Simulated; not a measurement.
All-electron atom: U in [Rn] 5f4 7s2 (not the ground configuration). Calculated with a radial shooting solver on a logarithmic mesh with Libxc functionals: non-relativistic Kohn-Sham, PBE, spin-unpolarised, spherical densities, point nucleus; relativity is left out, which matters for an element this heavy.

Normalised radial functions P(r) = r R(r), r in bohr:

```
   r/bohr * 5d (the largest magnitude, 1.2, reaches the edge; | marks zero)
0.0007585                             *
 0.001053                             *
  0.00145                             *
 0.002013                             *
 0.002794                             *
 0.003879                             *
 0.005342                             *
 0.007415                             *
  0.01029                             *
  0.01429                             *
  0.01968                             |*
  0.02732                             | *
  0.03792                             |   *
  0.05264                             |      *
   0.0725                             |         *
   0.1006                             |         *
   0.1397                             |   *
   0.1939                      *      |
   0.2671             *               |
   0.3708                    *        |
   0.5147                             |           *
   0.7145                             |                          *
   0.9918                             |                       *
    1.366                             |            *
    1.896                             |   *
    2.632                             |*
    3.654                             *
    5.032                             *
    6.985                             *
    9.697                             *
    13.46                             *
```

5d: eigenvalue -100.30 eV, 2 radial nodes at r = 0.159, 0.431 bohr, <r> = 0.883 bohr, 90 % of the charge inside 1.28 bohr.

The calculation behind this took 0.19 s of wall time on one thread (processor not recorded).
